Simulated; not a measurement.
# Molecular dynamics of BrClH4Sn

Input file:

```yaml
crystal:
  periodic: [false, false, false]
  atoms:
    - { symbol: Sn, position_ang: [-0.218469, 0.0, -0.139089] }
    - { symbol: Cl, position_ang: [0.030682, -1.0e-06, 2.577137] }
    - { symbol: H, position_ang: [1.494903, 0.0, 0.019116] }
    - { symbol: H, position_ang: [-0.697118, 1.474519, -0.850554] }
    - { symbol: H, position_ang: [-0.697117, -1.474519, -0.850554] }
    - { symbol: Br, position_ang: [-2.774648, 0.0, 1.14363] }
    - { symbol: H, position_ang: [-1.418831, 1.0e-06, 2.298216] }
basis:
  gaussian: { orbitals: def2-SVP }
hamiltonian:
  xc: pbe0
md:
  timestep: 0.5
  n_steps: 200
  ensemble: nve
  temperature: 100.0
  initial_velocities: maxwell_boltzmann
  seed: 11961
```

Launched with:

```bash
$ dft run input.yaml --threads 2 --pin off --max-ram 3072MiB --backend cpu --events-out ev --progress --plain --runs-dir out
```

It starts at the highest image of a converged band, a first-order saddle point between two minima.

Output, in part (one step line in 4, the closing report, with atoms numbered from 0):

```
md step     0: t =     0.00 fs  T =   100.0 K  F+E_penalty+E_count = -88440.73979259 eV  E_kin = 0.064630 eV  conserved = -88440.67516259 eV  (26 SCF iters)
md step     4: t =     2.00 fs  T =    91.5 K  F+E_penalty+E_count = -88440.73429456 eV  E_kin = 0.059149 eV  conserved = -88440.67514515 eV  (23 SCF iters)
md step     8: t =     4.00 fs  T =    72.5 K  F+E_penalty+E_count = -88440.72200720 eV  E_kin = 0.046888 eV  conserved = -88440.67511892 eV  (22 SCF iters)
md step    12: t =     6.00 fs  T =    52.7 K  F+E_penalty+E_count = -88440.70915889 eV  E_kin = 0.034051 eV  conserved = -88440.67510822 eV  (22 SCF iters)
md step    16: t =     8.00 fs  T =    36.6 K  F+E_penalty+E_count = -88440.69873353 eV  E_kin = 0.023628 eV  conserved = -88440.67510547 eV  (22 SCF iters)
md step    20: t =    10.00 fs  T =    26.0 K  F+E_penalty+E_count = -88440.69186706 eV  E_kin = 0.016773 eV  conserved = -88440.67509453 eV  (23 SCF iters)
md step    24: t =    12.00 fs  T =    24.8 K  F+E_penalty+E_count = -88440.69111934 eV  E_kin = 0.016032 eV  conserved = -88440.67508765 eV  (23 SCF iters)
md step    28: t =    14.00 fs  T =    35.0 K  F+E_penalty+E_count = -88440.69771570 eV  E_kin = 0.022606 eV  conserved = -88440.67510949 eV  (24 SCF iters)
md step    32: t =    16.00 fs  T =    49.1 K  F+E_penalty+E_count = -88440.70690552 eV  E_kin = 0.031764 eV  conserved = -88440.67514128 eV  (24 SCF iters)
md step    36: t =    18.00 fs  T =    57.7 K  F+E_penalty+E_count = -88440.71244875 eV  E_kin = 0.037316 eV  conserved = -88440.67513270 eV  (24 SCF iters)
md step    40: t =    20.00 fs  T =    64.3 K  F+E_penalty+E_count = -88440.71667138 eV  E_kin = 0.041569 eV  conserved = -88440.67510254 eV  (23 SCF iters)
md step    44: t =    22.00 fs  T =    78.1 K  F+E_penalty+E_count = -88440.72558733 eV  E_kin = 0.050461 eV  conserved = -88440.67512599 eV  (25 SCF iters)
md step    48: t =    24.00 fs  T =    91.0 K  F+E_penalty+E_count = -88440.73397562 eV  E_kin = 0.058803 eV  conserved = -88440.67517288 eV  (23 SCF iters)
md step    52: t =    26.00 fs  T =    87.3 K  F+E_penalty+E_count = -88440.73158489 eV  E_kin = 0.056418 eV  conserved = -88440.67516732 eV  (23 SCF iters)
md step    56: t =    28.00 fs  T =    68.7 K  F+E_penalty+E_count = -88440.71951142 eV  E_kin = 0.044396 eV  conserved = -88440.67511535 eV  (22 SCF iters)
md step    60: t =    30.00 fs  T =    53.6 K  F+E_penalty+E_count = -88440.70974566 eV  E_kin = 0.034672 eV  conserved = -88440.67507336 eV  (23 SCF iters)
md step    64: t =    32.00 fs  T =    57.0 K  F+E_penalty+E_count = -88440.71192379 eV  E_kin = 0.036835 eV  conserved = -88440.67508846 eV  (23 SCF iters)
md step    68: t =    34.00 fs  T =    73.3 K  F+E_penalty+E_count = -88440.72254520 eV  E_kin = 0.047397 eV  conserved = -88440.67514852 eV  (24 SCF iters)
md step    72: t =    36.00 fs  T =    82.7 K  F+E_penalty+E_count = -88440.72862813 eV  E_kin = 0.053458 eV  conserved = -88440.67516982 eV  (24 SCF iters)
md step    76: t =    38.00 fs  T =    80.8 K  F+E_penalty+E_count = -88440.72731754 eV  E_kin = 0.052224 eV  conserved = -88440.67509373 eV  (23 SCF iters)
md step    80: t =    40.00 fs  T =    92.6 K  F+E_penalty+E_count = -88440.73495336 eV  E_kin = 0.059876 eV  conserved = -88440.67507785 eV  (22 SCF iters)
md step    84: t =    42.00 fs  T =   122.2 K  F+E_penalty+E_count = -88440.75417071 eV  E_kin = 0.078993 eV  conserved = -88440.67517750 eV  (23 SCF iters)
md step    88: t =    44.00 fs  T =   137.7 K  F+E_penalty+E_count = -88440.76421091 eV  E_kin = 0.089018 eV  conserved = -88440.67519291 eV  (25 SCF iters)
md step    92: t =    46.00 fs  T =   131.5 K  F+E_penalty+E_count = -88440.76013545 eV  E_kin = 0.085011 eV  conserved = -88440.67512456 eV  (24 SCF iters)
md step    96: t =    48.00 fs  T =   126.2 K  F+E_penalty+E_count = -88440.75662699 eV  E_kin = 0.081549 eV  conserved = -88440.67507847 eV  (22 SCF iters)
md step   100: t =    50.00 fs  T =   138.2 K  F+E_penalty+E_count = -88440.76443900 eV  E_kin = 0.089336 eV  conserved = -88440.67510255 eV  (23 SCF iters)
md step   104: t =    52.00 fs  T =   159.0 K  F+E_penalty+E_count = -88440.77794420 eV  E_kin = 0.102770 eV  conserved = -88440.67517454 eV  (24 SCF iters)
md step   108: t =    54.00 fs  T =   166.1 K  F+E_penalty+E_count = -88440.78251139 eV  E_kin = 0.107346 eV  conserved = -88440.67516568 eV  (24 SCF iters)
md step   112: t =    56.00 fs  T =   168.3 K  F+E_penalty+E_count = -88440.78383824 eV  E_kin = 0.108804 eV  conserved = -88440.67503470 eV  (23 SCF iters)
md step   116: t =    58.00 fs  T =   205.2 K  F+E_penalty+E_count = -88440.80771696 eV  E_kin = 0.132608 eV  conserved = -88440.67510867 eV  (23 SCF iters)
md step   120: t =    60.00 fs  T =   254.3 K  F+E_penalty+E_count = -88440.83956020 eV  E_kin = 0.164334 eV  conserved = -88440.67522664 eV  (23 SCF iters)
md step   124: t =    62.00 fs  T =   277.8 K  F+E_penalty+E_count = -88440.85466495 eV  E_kin = 0.179524 eV  conserved = -88440.67514131 eV  (23 SCF iters)
md step   128: t =    64.00 fs  T =   300.6 K  F+E_penalty+E_count = -88440.86935625 eV  E_kin = 0.194297 eV  conserved = -88440.67505878 eV  (23 SCF iters)
md step   132: t =    66.00 fs  T =   349.0 K  F+E_penalty+E_count = -88440.90072066 eV  E_kin = 0.225564 eV  conserved = -88440.67515654 eV  (25 SCF iters)
md step   136: t =    68.00 fs  T =   389.8 K  F+E_penalty+E_count = -88440.92722354 eV  E_kin = 0.251940 eV  conserved = -88440.67528359 eV  (28 SCF iters)
md step   140: t =    70.00 fs  T =   393.8 K  F+E_penalty+E_count = -88440.92960194 eV  E_kin = 0.254537 eV  conserved = -88440.67506481 eV  (23 SCF iters)
md step   144: t =    72.00 fs  T =   424.0 K  F+E_penalty+E_count = -88440.94916939 eV  E_kin = 0.274046 eV  conserved = -88440.67512298 eV  (23 SCF iters)
md step   148: t =    74.00 fs  T =   466.6 K  F+E_penalty+E_count = -88440.97684056 eV  E_kin = 0.301578 eV  conserved = -88440.67526271 eV  (23 SCF iters)
md step   152: t =    76.00 fs  T =   481.0 K  F+E_penalty+E_count = -88440.98596522 eV  E_kin = 0.310899 eV  conserved = -88440.67506605 eV  (23 SCF iters)
md step   156: t =    78.00 fs  T =   522.6 K  F+E_penalty+E_count = -88441.01282078 eV  E_kin = 0.337757 eV  conserved = -88440.67506349 eV  (22 SCF iters)
md step   160: t =    80.00 fs  T =   591.0 K  F+E_penalty+E_count = -88441.05722756 eV  E_kin = 0.381937 eV  conserved = -88440.67529013 eV  (29 SCF iters)
md step   164: t =    82.00 fs  T =   626.2 K  F+E_penalty+E_count = -88441.07984170 eV  E_kin = 0.404736 eV  conserved = -88440.67510616 eV  (22 SCF iters)
md step   168: t =    84.00 fs  T =   686.1 K  F+E_penalty+E_count = -88441.11850052 eV  E_kin = 0.443429 eV  conserved = -88440.67507132 eV  (22 SCF iters)
md step   172: t =    86.00 fs  T =   776.2 K  F+E_penalty+E_count = -88441.17703394 eV  E_kin = 0.501681 eV  conserved = -88440.67535314 eV  (29 SCF iters)
md step   176: t =    88.00 fs  T =   818.9 K  F+E_penalty+E_count = -88441.20435003 eV  E_kin = 0.529246 eV  conserved = -88440.67510374 eV  (23 SCF iters)
md step   180: t =    90.00 fs  T =   878.6 K  F+E_penalty+E_count = -88441.24292352 eV  E_kin = 0.567851 eV  conserved = -88440.67507277 eV  (23 SCF iters)
md step   184: t =    92.00 fs  T =   964.2 K  F+E_penalty+E_count = -88441.29849346 eV  E_kin = 0.623142 eV  conserved = -88440.67535139 eV  (29 SCF iters)
md step   188: t =    94.00 fs  T =  1003.0 K  F+E_penalty+E_count = -88441.32333186 eV  E_kin = 0.648218 eV  conserved = -88440.67511351 eV  (23 SCF iters)
md step   192: t =    96.00 fs  T =  1060.2 K  F+E_penalty+E_count = -88441.36032307 eV  E_kin = 0.685188 eV  conserved = -88440.67513460 eV  (22 SCF iters)
md step   196: t =    98.00 fs  T =  1131.6 K  F+E_penalty+E_count = -88441.40669590 eV  E_kin = 0.731357 eV  conserved = -88440.67533867 eV  (29 SCF iters)
md step   200: t =   100.00 fs  T =  1161.2 K  F+E_penalty+E_count = -88441.42555336 eV  E_kin = 0.750495 eV  conserved = -88440.67505833 eV  (25 SCF iters)
Total energy: -88441.42558197 eV, -3250.1624423860 hartree
Atom 0 at    -0.379561     0.004122    -0.218166 Å, force     0.003732    -0.216799    -0.745249 eV/Å
Atom 1 at     0.160053    -0.038104     3.095367 Å, force    -0.798432    -0.055441     0.488915 eV/Å
Atom 2 at     0.970824     0.700815     0.515992 Å, force    -0.029010     0.253313     0.114772 eV/Å
Atom 3 at    -0.789202     0.873878    -1.652112 Å, force    -0.022228    -0.124453     0.140269 eV/Å
Atom 4 at    -0.043553    -1.649439    -0.550033 Å, force    -0.146817     0.113867     0.067549 eV/Å
Atom 5 at    -2.596382     0.011428     1.022504 Å, force     0.038670     0.085626    -0.061251 eV/Å
Atom 6 at    -1.165683     0.023477     2.991318 Å, force     0.954085    -0.056114    -0.005005 eV/Å
Dipole moment:     0.183313     0.029879    -0.217531 e Å
```

All steps were run. The conserved energy stayed within 0.028 meV per atom of its start (net change 0.015 meV per atom), so the integration is sound. The kinetic energy rose, since the run started high on the potential surface and went downhill. It ends in pieces (BrH3Sn + ClH), so much of that is their flight and rotation, not heat. A run of 0.1 ps of so small a system gives no equilibrium averages. The orbitals stay closed-shell, which can raise the energy where a bond breaks towards radicals; this wasn't checked here.

Between its relaxed ends the band would form Sn1–Br6, Cl2–H7 and break Sn1–Cl2, Br6–H7. These pairs go: Sn1–Br6 2.86 → 2.54 Å, Cl2–H7 1.48 → 1.33 Å, Sn1–Cl2 2.73 → 3.36 Å, Br6–H7 1.78 → 2.43 Å. In the last frame they stand as after the step (other bonds may differ from the relaxed reactants and products). It ends as BrH3Sn + ClH. Pairs count as bonded within 1.25 times the sum of covalent radii (0.12 Å more for H–H).

Last frame:

```xyz
7
Properties=species:S:1:pos:R:3
Sn -0.380 0.004 -0.218
Cl 0.160 -0.038 3.095
H 0.971 0.701 0.516
H -0.789 0.874 -1.652
H -0.044 -1.649 -0.550
Br -2.596 0.011 1.022
H -1.166 0.024 2.991
```

Time of the run: 9.2 min on 2 threads of Arm Neoverse V1 (shared host), peak memory 0.23 GiB.
